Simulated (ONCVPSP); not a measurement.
**Logarithmic derivatives: protactinium (Pa), ONCV**

* Element: Pa (Z = 91)
* Generator: ONCVPSP 4.0.1
* Type: optimised norm-conserving Vanderbilt (ONCV)
* Functional: PBE
* Relativity: scalar-relativistic
* Frozen core: [Xe] 4f14 5d10
* Valence charge: 13
* Reference configuration: 5f2 6s2 6p6 6d1 7s2
* Partial waves: 6s+7s: rc 2.65 bohr, ncon 3, nbas 6, qcut 4.4 1/bohr, 2 projectors; 6p: rc 2.20 bohr, ncon 4, nbas 8, qcut 3.6 1/bohr, 2 projectors, debl 3.6 Ha; 6d: rc 3.75 bohr, ncon 3, nbas 7, qcut 4.2 1/bohr, 2 projectors, debl 3.8 Ha; 5f: rc 1.50 bohr, ncon 4, nbas 8, qcut 13.8 1/bohr, 2 projectors, debl 1.5 Ha
* Local potential: polynomial inside 1.15 bohr (lpopt 5, dvloc0 0 Ha)
* Core correction: polynomial model core, fcfact 0.25

The phase is arctan(r·R′/R) of the radial function R(r), unwrapped; energies in Ha, scanned from -3 to 5 Ha. A pole is an energy at which the radial function vanishes at the test radius. The pseudo phase is shifted by a multiple of π to meet the all-electron one at the reference energy, and phase errors are pseudo minus all-electron; the curves can meet again beyond the range given. Levels narrower than the energy grid can be missing from the lists of poles.

For each channel, where are the poles, and over which energies does the pseudopotential scatter like the atom?

```csv
channel,radius (bohr),reference energy (Ha),"poles, all-electron","poles, pseudo",unbroken range about the reference energy with phases within 0.05 rad,phase error 1 Ha above the reference energy (rad)
s,2.69,-0.15,"-1.58, 2.17","-1.58, 2.01, 4.27",below 2.5,-0.004
p,2.23,-0.82,0.03,0.04,below -0.4,+0.003
d,3.80,-0.09,"0.12, 1.82, 4.50","0.12, 1.81, 3.02, 4.54",below 2.6,+0.012
f,1.52,-0.09,1.48,1.48,the whole range,+0.000
```

Note: ghosts flagged at negative energy: s at -198.1 eV, p at -10.6 eV; GHOST(+) flagged for d at 82.6 eV. A true bound ghost makes a file unfit for plane-wave use.

Phases in the p channel:

```json
{"E (Ha)": "-2.98", "all-electron": "1.265", "pseudo": "1.263"}
{"E (Ha)": "-2.54", "all-electron": "1.197", "pseudo": "1.195"}
{"E (Ha)": "-2.10", "all-electron": "1.066", "pseudo": "1.062"}
{"E (Ha)": "-1.66", "all-electron": "0.709", "pseudo": "0.701"}
{"E (Ha)": "-1.22", "all-electron": "-0.478", "pseudo": "-0.485"}
{"E (Ha)": "-0.78", "all-electron": "-1.247", "pseudo": "-1.247"}
{"E (Ha)": "-0.34", "all-electron": "-1.474", "pseudo": "-1.460"}
{"E (Ha)": "0.10", "all-electron": "-1.586", "pseudo": "-1.583"}
{"E (Ha)": "0.54", "all-electron": "-1.668", "pseudo": "-1.666"}
{"E (Ha)": "0.98", "all-electron": "-1.750", "pseudo": "-1.748"}
{"E (Ha)": "1.42", "all-electron": "-1.862", "pseudo": "-1.861"}
{"E (Ha)": "1.86", "all-electron": "-2.080", "pseudo": "-2.079"}
{"E (Ha)": "2.30", "all-electron": "-2.717", "pseudo": "-2.717"}
{"E (Ha)": "2.74", "all-electron": "-3.862", "pseudo": "-3.862"}
{"E (Ha)": "3.18", "all-electron": "-4.306", "pseudo": "-4.306"}
{"E (Ha)": "3.62", "all-electron": "-4.469", "pseudo": "-4.469"}
{"E (Ha)": "4.06", "all-electron": "-4.552", "pseudo": "-4.553"}
{"E (Ha)": "4.50", "all-electron": "-4.604", "pseudo": "-4.606"}
{"E (Ha)": "4.94", "all-electron": "-4.641", "pseudo": "-4.644"}
```

Time and hardware: the ONCVPSP run behind this took 6.7 s (wall time) on one thread (processor not recorded).
